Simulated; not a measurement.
Po, configuration [Hg] 6p3.5 6d0.5 (fractional occupations, a model configuration). All-electron calculation, Dirac Kohn-Sham, PBE, spin-unpolarised, spherical densities, finite nucleus; open shells fill j = l - 1/2 first; Fermi nuclear charge, rms radius 5.5628 fm. Program: a radial shooting solver on a logarithmic mesh with Libxc functionals.

X-ray form factor f0, the Fourier transform of the density (f0(0) = 84):

| sin(theta)/lambda (1/angstrom) | f0 (electrons) |
|---|---|
| 0.05 | 82.312 |
| 0.1 | 79.182 |
| 0.15 | 75.142 |
| 0.2 | 70.931 |
| 0.25 | 66.882 |
| 0.3 | 63.086 |
| 0.4 | 56.249 |
| 0.5 | 50.354 |
| 0.6 | 45.337 |
| 0.8 | 37.417 |
| 1 | 31.326 |
| 1.25 | 25.319 |
| 1.5 | 20.859 |
| 2 | 15.728 |

Time and hardware: the run behind this took 0.3 s of wall time on one thread (processor not recorded).
